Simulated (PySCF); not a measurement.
H$_{2}$N, charge -1, singlet, at a GFN2-xTB geometry (a state made from the parent by changing its charge) (in this run its highest filled SCF level lies above zero, so its values depend strongly on the basis, on diffuse functions most of all); PySCF with SVWN5/def2-TZVP.

Here is a job for PySCF.
```python
from pyscf import gto, scf, dft

mol = gto.M(
    atom='''
N     0.00830871    0.14420838    0.03600876
H    -0.83900747   -0.45692595   -0.13059056
H     0.78084648   -0.55253269   -0.12147079
''',
    basis='def2-tzvp',
    charge=-1,
    verbose=4,
)

mf = dft.RKS(mol)
mf.xc = 'lda,vwn'
mf.kernel()
mf.analyze()
```

Question: Predict the main parts of the log of this PySCF run.

Answer: 
```
PySCF version 2.14.0

[INPUT] verbose = 4
[INPUT] num. atoms = 3
[INPUT] num. electrons = 10
[INPUT] charge = -1
[INPUT] spin (= nelec alpha-beta = 2S) = 0
[INPUT] symmetry False subgroup None
[INPUT] Mole.unit = angstrom
[INPUT] Symbol           X                Y                Z      unit          X                Y                Z       unit  Magmom
[INPUT]  1 N      0.008308710000   0.144208380000   0.036008760000 AA    0.015701186348   0.272514343067   0.068046694485 Bohr   0.0
[INPUT]  2 H     -0.839007470000  -0.456925950000  -0.130590560000 AA   -1.585494334764  -0.863464904707  -0.246780392854 Bohr   0.0
[INPUT]  3 H      0.780846480000  -0.552532690000  -0.121470790000 AA    1.475585992531  -1.044135458969  -0.229546525235 Bohr   0.0

nuclear repulsion = 7.3672512107016
number of shells = 19
number of NR pGTOs = 62
number of NR cGTOs = 43
basis = def2-tzvp
ecp = {}

******** <class 'pyscf.dft.rks.RKS'> ********
method = RKS
initial guess = minao
damping factor = 0
level_shift factor = 0
DIIS = <class 'pyscf.scf.diis.CDIIS'>
diis_start_cycle = 1
diis_space = 8
diis_damp = 0
SCF conv_tol = 1e-09
SCF conv_tol_grad = None
SCF max_cycles = 50
direct_scf = True
direct_scf_tol = 1e-13
XC library pyscf.dft.libxc version 7.1.2
    S. Lehtola, C. Steigemann, M. J. T. Oliveira, and M. A. L. Marques,  SoftwareX 7, 1–5 (2018)
XC functionals = lda,vwn
    P. A. M. Dirac,  Math. Proc. Cambridge Philos. Soc. 26, 376 (1930)
    F. Bloch,  Z. Phys. 57, 545 (1929)
    S. H. Vosko, L. Wilk, and M. Nusair,  Can. J. Phys. 58, 1200 (1980)
radial grids:
    Treutler-Ahlrichs [JCP 102, 346 (1995); DOI:10.1063/1.469408] (M4) radial grids

becke partition: Becke, JCP 88, 2547 (1988); DOI:10.1063/1.454033
pruning grids: <function nwchem_prune>
grids dens level: 3
symmetrized grids: False
atomic radii adjust function: <function treutler_atomic_radii_adjust>
small_rho_cutoff = 0
Set gradient conv threshold to 3.16228e-05
Initial guess from minao.
tot grids = 33520
init E= -55.2885300262173
  HOMO = -0.257955744075069  LUMO = 0.00585854889376947  gap/eV = 7.17875
cycle= 1 E= -55.2681950165443  delta_E= 0.0203  |g|= 0.803  |ddm|= 1.04
  HOMO = 0.324786901370102  LUMO = 0.333296152427082  gap/eV = 0.23155
cycle= 2 E= -53.8786265369602  delta_E= 1.39  |g|= 1.91  |ddm|= 22.8
  HOMO = 0.0864104492450721  LUMO = 0.238505109057282  gap/eV = 4.13871
cycle= 3 E= -55.4246111780388  delta_E= -1.55  |g|= 0.202  |ddm|= 22.6
  HOMO = 0.146056002253296  LUMO = 0.246289718576438  gap/eV = 2.72750
cycle= 4 E= -55.4368211067335  delta_E= -0.0122  |g|= 0.0177  |ddm|= 0.463
  HOMO = 0.14307473147089  LUMO = 0.244212970459746  gap/eV = 2.75211
cycle= 5 E= -55.4368954759379  delta_E= -7.44e-05  |g|= 0.00451  |ddm|= 0.0211
  HOMO = 0.143256178906046  LUMO = 0.244339945741135  gap/eV = 2.75063
cycle= 6 E= -55.436899353466  delta_E= -3.88e-06  |g|= 0.000962  |ddm|= 0.00293
  HOMO = 0.143248795949489  LUMO = 0.244264582619774  gap/eV = 2.74878
cycle= 7 E= -55.4368996124481  delta_E= -2.59e-07  |g|= 0.000135  |ddm|= 0.00189
  HOMO = 0.14327501717424  LUMO = 0.244279066549968  gap/eV = 2.74846
cycle= 8 E= -55.4368996174554  delta_E= -5.01e-09  |g|= 5.96e-06  |ddm|= 0.000164
  HOMO = 0.143274679050371  LUMO = 0.244278976495792  gap/eV = 2.74847
cycle= 9 E= -55.4368996174655  delta_E= -1.01e-11  |g|= 1.17e-06  |ddm|= 1.13e-05
  HOMO = 0.143275175934725  LUMO = 0.244279271809052  gap/eV = 2.74846
Extra cycle  E= -55.4368996174639  delta_E= 1.54e-12  |g|= 2.79e-06  |ddm|= 4.9e-06
converged SCF energy = -55.4368996174639
**** SCF Summaries ****
Total Energy =                         -55.436899617463922
Nuclear Repulsion Energy =               7.367251210701598
One-electron Energy =                  -93.171223153044423
Two-electron Energy =                   30.367072324878905
Two-electron Coulomb Energy =           37.689210015223473
DFT Exchange-Correlation Energy =       -7.322137690344569
HOMO-LUMO gap [eV] =                     2.748461442437396
**** MO energy ****
MO #1   energy= -13.4855202023269  occ= 2
MO #2   energy= -0.377858312950298 occ= 2
MO #3   energy= -0.0635587741138295 occ= 2
MO #4   energy= 0.0697039622972788 occ= 2
MO #5   energy= 0.143275175934725  occ= 2
MO #6   energy= 0.244279271809052  occ= 0
MO #7   energy= 0.311736847697784  occ= 0
MO #8   energy= 0.543627472216365  occ= 0
MO #9   energy= 0.578978690244066  occ= 0
MO #10  energy= 0.604656387476023  occ= 0
MO #11  energy= 0.662800458071113  occ= 0
MO #12  energy= 0.693692046635709  occ= 0
MO #13  energy= 0.742190354775726  occ= 0
 ** Mulliken pop on meta-lowdin orthogonal AOs  **
 ** Mulliken pop  **
 ** Mulliken atomic charges  **
charge of    0N =     -1.20664
charge of    1H =      0.10332
charge of    2H =      0.10332

WARN: System has nonzero charge -1; the dipole moment is origin-dependent.
Location of origin: [0. 0. 0.]

Dipole moment(X, Y, Z, Debye): -0.09646, -1.67415, -0.41803
```
